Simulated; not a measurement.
An input meant for Co(NO)(CO)2(CNMe) (C₄H₃CoN₂O₃) (charge 0, singlet).

```yaml
crystal:
  periodic: [false, false, false]
  atoms:
    - {symbol: Co, position_ang: [0.654084, 1.202212, 0.647836]}
    - {symbol: N, position_ang: [0.663863, 1.263546, 2.288216]}
    - {symbol: O, position_ang: [0.685576, 1.336612, 3.444767]}
    - {symbol: C, position_ang: [2.252725, 1.174433, -0.137708]}
    - {symbol: O, position_ang: [3.296995, 1.166799, -0.622315]}
    - {symbol: C, position_ang: [-0.191447, 2.541073, -0.168103]}
    - {symbol: O, position_ang: [-0.734736, 3.423513, -0.669631]}
    - {symbol: C, position_ang: [-0.162430, -0.283488, -0.051476]}
    - {symbol: N, position_ang: [-0.689721, -1.248612, -0.472255]}
    - {symbol: C, position_ang: [-1.316211, -2.408056, -0.964054]}
    - {symbol: H, position_ang: [-0.744614, -3.303863, -0.674960]}
    - {symbol: H, position_ang: [-1.378026, -2.370246, -2.062730]}
    - {symbol: H, position_ang: [-2.336037, -2.493933, -0.557588]}
basis:
  gaussian: {orbitals: "6-31G*", nuclear_model: gaussian}
total_charge: 1
magnetization: {spin_polarized: true, initial_magnetization: 2}
hamiltonian: {xc: {name: B97}}
scf: {lower_state_search: light}
output: {forces: true}
```

```sh
$ dft run in.yaml --threads 4 --pin off --events-out ev --progress --plain --max-ram 4787MiB
```

It prints (some lines left out):

```
Error: a molecule whose nuclei and cores have a total charge of 92 cannot have a net charge of 1 together with 2 unpaired electrons
```

In this input the number of unpaired electrons doesn't fit the electron count. The program refused the input.

Time and hardware: the calculation behind this (13 atoms in its input) lasted 0.05 s of wall time on 4 threads of Arm Neoverse V1. The host was shared, so the time is rough. The program was a development build.
